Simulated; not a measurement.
Reaction (formal exchange of groups at a C–Sn bond): `[CH3][SnH2][C]#N` + `[CH3][GeH]([CH3])[CH3]` → `[CH3][Ge]([CH3])([CH3])[C]#N` + `[CH3][SnH3]`

Calculated with an electronic-structure code (gas phase, PBE0-D4/def2-TZVP geometries, no zero-point term in ΔE). CBS: MP2 limit from def2 TZ/QZ plus the TZ coupled-cluster correction, frozen cores. DFT in def2-TZVPP. B3LYP here is the variant with VWN-RPA as its local correlation; programs differ in this. HSE06 is defined as in plane-wave codes. def2 core potentials past Kr. For Ge, Sn outer-core shells are correlated without core-valence functions, which leaves a few kJ/mol of doubt a bond. Scalar relativity is left out up to krypton.

| level | ΔE (kJ/mol) | difference from CCSD(T)/CBS |
| --- | --- | --- |
| r2SCAN-D4 | -12.3 | -5.9 |
| B97M-V | -13.5 | -7.1 |
| B3LYP-D4 | -11.8 | -5.4 |
| BHLYP-D4 | -11.8 | -5.4 |
| CAM-B3LYP-D4 | -12.1 | -5.7 |
| PBE-QIDH | -11.5 | -5.1 |
| PBE | -10.5 | -4.1 |
| r2SCAN | -11.6 | -5.2 |
| PBE0 | -11.2 | -4.8 |
| r2SCANh | -11.8 | -5.4 |
| HSE06 | -11.2 | -4.8 |
| CCSD/def2-SVP | -10.0 | -3.6 |
| MP2/def2-TZVPP | -10.9 | -4.5 |
| CCSD(T)/def2-TZVPP | -10.8 | -4.4 |
| HF/CBS(def2) | -8.5 | -2.1 |
| CCSD/CBS(def2) | -6.3 | 0.1 |
| CCSD(T)/CBS | -6.4 | 0 |

Largest T1 diagnostic among the species: 0.013.

At CCSD(T), def2-SVP lies −4.0 kJ/mol from the extrapolated value and def2-TZVPP −4.4 kJ/mol. Leaving LDA and LC-ωPBE aside and taking each functional with its dispersion term where it has one, the values, not all of them listed here, spread over 3.8 kJ/mol, from B97M-V to B2PLYP. LDA lies −5.4 kJ/mol from PBE without D4.

CCSD(T)/CBS has its own doubt, a few kJ/mol and more with outer-core shells, so smaller differences from it don't rank the levels.

Wall times of runs on species here (8 to 15 atoms): PBE0-D4/def2-TZVPP single point (4 runs), 0.95 to 12 s each on 2 to 4 threads; B3LYP-D4/def2-TZVPP single point (4 runs), 1.2 to 20 s each on 2 to 4 threads; B97M-V/def2-TZVPP single point (4 runs), 2.5 to 22 s each on 2 to 4 threads; PBE0-D4/def2-TZVP vibrational analysis (4 runs), 30 s to 6 min each on 2 to 4 threads, plus one NVIDIA H100 GPU for one of the runs. The processor was Intel Xeon Platinum 8488C (where recorded). Some hosts and some GPUs were shared, and the program was a development build.
